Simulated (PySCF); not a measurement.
**Sm(NC)3 at several levels of theory**

Computed with PySCF 2.14.0 (density fitting, no spin-orbit coupling) at the geometry relaxed with PBE:

```xyz
7
Sm(NC)3 (singlet in the valence; each metal's 4f electrons, 5 of them, lie in its core potential, out of spins and levels)
Sm    0.0000    0.0000    0.0000
N     2.2569    0.0000    0.0000
C     3.4568    0.0000    0.0000
N    -1.1284    1.9545    0.0000
C    -1.7284    2.9937    0.0000
N    -1.1284   -1.9545    0.0000
C    -1.7284   -2.9937    0.0000
```

```csv
level,basis,state,HOMO (eV),gap (eV),charge on Sm1 (e),population of f-type functions on Sm1 (polarisation alone where 4f lies in the core),dipole about the centre of mass (D),largest force component (eV/Å)
PBE,"Sm lcecp-1-SVP with ECP51, N def2-SVP, C def2-SVP",singlet,-7.12,2.83,1.22,0.06,0.00,0.00
B3LYP,the same,singlet,-8.45,4.64,1.33,0.06,0.00,1.22
BP86,the same,singlet,-7.25,3.11,1.25,0.06,0.00,0.08
CAM-B3LYP,the same,singlet,-10.23,7.55,1.36,0.07,0.00,1.81
PBE,"Sm lcecp-1-TZVP with ECP51, N def2-TZVP, C def2-TZVP",singlet,-7.31,3.00,1.66,0.06,0.00,0.90
```

In the lcecp rows the 4f levels are missing from HOMO and gap, and the state counts the valence alone.

Charges are Mulliken's, which hang on the basis. The relaxation used the grid (50, 194), these runs (75, 302) or, all-electron (x2c bases, spin-free X2C Hamiltonian), (99, 590).

Question: What does TPSS with Sm lcecp-1-SVP with ECP51, N def2-SVP, C def2-SVP give here?

Answer: state singlet, HOMO (eV) -7.31, gap (eV) 3.29, charge on Sm1 (e) 1.35, population of f-type functions on Sm1 (polarisation alone where 4f lies in the core) 0.06, dipole about the centre of mass (D) 0.00, largest force component (eV/Å) 0.33. Time: 8.6 s on 2 threads of Arm Neoverse V2 (shared host), from an already converged density.

In the first row's basis the gap widens with exact exchange: 2.8 to 3.3 eV for PBE, BP86, TPSS (none); 4.6 eV for B3LYP (a fixed share); 7.5 eV for CAM-B3LYP (rising or full at long range).

A frequency check found unstable modes (1, the lowest at -35 cm⁻¹), so the relaxed geometry is a saddle point, or these are noise. An lcecp potential fixes the number of 4f electrons, so in runs with it no electron can move into or out of that shell.
